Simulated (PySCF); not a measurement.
# Structure elucidation problem

The spectra below were simulated for a compound C3H3F3O2.

¹H NMR (500 MHz, computed): δ 3.81 (s, 3H).

¹³C{¹H} NMR (computed): δ 164.0 (C, q, J = 47.4 Hz), 119.4 (C, q, J = 353.6 Hz), 53.4 (CH3).

Rapidly exchanging positions averaged, single conformer, no solvent model, non-relativistic. Geometry: PBE0-D3(BJ)/def2-SVP; GIAO PBE0/pcSseg-1 shieldings; J couplings at B3LYP/pcJ-1 (spin–dipole term only in couplings to heteroatoms); PySCF 2.14.0 with density-fitted response routines.

Chemical shifts δ = σref − σ; ¹H and ¹³C against TMS, all at this level.

Problem. What is the structure?

Solution. 
1. The formula gives 1 degree of unsaturation (no ring in the answer).
2. 3 carbon signals for 3 carbons: no two carbons are equivalent.
3. Carbon types of the structure: 2 × C, 1 × CH3, which accounts for all hydrogens.
4. δC 164.0: ester carbonyl carbon; it is a carbonyl in resonance with an O or N lone pair, the region of acids, esters and amides.
5. δC 119.4: CF3 carbon; 3 electronegative neighbours deshield it.
6. δC 53.4: methyl carbon bonded to O; pulled downfield by the heteroatom.
7. δH 3.81: hydrogen on a methyl carbon bonded to O; its carbon carries O, hence the downfield position.

The compound is SMILES COC(=O)C(F)(F)F.

The data come from this structure; uniqueness wasn't tested.

C–F couplings over four or more bonds (about 3 Hz to the para carbon of a fluoroarene) are left out. Common functionals overestimate the size of one-bond C–F couplings by tens of Hz; these are unscaled. Shifts are as computed. Against solution values, carbons near 30 ppm lie about +2 ppm off and those near 130 ppm about +5 ppm. Of 1211 compounds with measured shifts, 218 miss one by over three times the rms of a fit or turn the order of signals round; such compounds aren't used in these exercises.

Wall time of the runs with 11 atoms in the input: PBE0/pcSseg-1 NMR shielding, 14 s; B3LYP/pcJ-1 indirect spin-spin coupling, 51 s. They ran on one thread (processor not recorded). The times give a sense of scale, and aren't a controlled comparison.
